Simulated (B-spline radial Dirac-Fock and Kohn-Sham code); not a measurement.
Th³⁺: non-radiative channels of the 3s vacancy

System: thorium as Th³⁺, [Rn] 5f1, inside a Watson sphere of charge -3 and radius 1.6 Å (a model of the Madelung potential; inside it an electron's potential energy is raised by 27.0 eV).

Input file task.json (cfg lists n, l and occupation; rrms is the nuclear radius in fm):

```json
{"items": [{
  "Z": 90,
  "q": 3,
  "cfg": [[1, 0, 2], [2, 0, 2], [2, 1, 6], [3, 0, 2], [3, 1, 6], [3, 2, 10], [4, 0, 2], [4, 1, 6], [4, 2, 10], [4, 3, 14], [5, 0, 2], [5, 1, 6], [5, 2, 10], [5, 3, 1], [6, 0, 2], [6, 1, 6]],
  "A": 232,
  "rrms": 5.7848,
  "watson": [-3, 1.6],
  "do": ["binding", "quiet", "decay"],
  "holes": ["K", "L1", "L2", "L3", "M1", "M2", "M3", "M4", "M5", "N1", "N2", "N3", "N4", "N5", "N6", "N7"]
}]}
```

Command: `python xray_run.py task.json out`

Calculated with a radial atomic solver, using a relativistic independent-particle model: LDA orbitals of the hole state, radiative multipoles to third order, Auger rates from the Coulomb interaction with a continuum orbital, Dirac-Fock energies. Kinetic energies are configuration averages from the vacuum level; the two-hole energies are estimated from single-hole states.

| transition | kinetic energy (eV) | width (meV) | share (%) |
| --- | --- | --- | --- |
| M1-M2O1 | 40.76 | 302 | 1.6 |
| M1-M2O2 | 104.5 | 300 | 1.6 |
| M1-M3N3 | 132.4 | 902 | 4.7 |
| M1-M2O3 | 152.0 | 362 | 1.9 |
| M1-M2O4 | 248.5 | 193 | 1.0 |
| M1-M2O5 | 255.8 | 253 | 1.3 |
| M1-M4N1 | 324.7 | 521 | 2.7 |
| M1-M3N4 | 385.1 | 227 | 1.2 |
| M1-M3N5 | 424.2 | 524 | 2.7 |
| M1-M5N1 | 483.6 | 715 | 3.7 |
| M1-M3N6 | 759.4 | 4120 | 21.5 |
| M1-M3N7 | 769.9 | 5010 | 26.1 |
| M1-M3O1 | 825.0 | 231 | 1.2 |
| M1-M5N3 | 850.1 | 234 | 1.2 |
| M1-M3O2 | 888.1 | 232 | 1.2 |
| M1-M3O3 | 936.4 | 197 | 1.0 |
| M1-M4N5 | 983.3 | 225 | 1.2 |
| M1-M5N4 | 1103.3 | 258 | 1.3 |
| M1-M5N5 | 1143.3 | 350 | 1.8 |
| M1-M4N6 | 1321.7 | 199 | 1.0 |
| M1-M4N7 | 1329.5 | 187 | 1.0 |
| M1-M5N6 | 1478.3 | 236 | 1.2 |
| M1-M5N7 | 1489.6 | 356 | 1.9 |
| M1-N1N5 | 3148.7 | 196 | 1.0 |

Coster-Kronig rates are the weakest part of this model and often come out 1.5 to 2.5 times too large. The listed channels hold 85 % of the non-radiative rate. Summed by principal shells, of 19.2 eV in all: MMN 75.9 %, MMO 14.2 %, MNN 6.3 %, MMP 1.8 %, MNO 1.6 %.
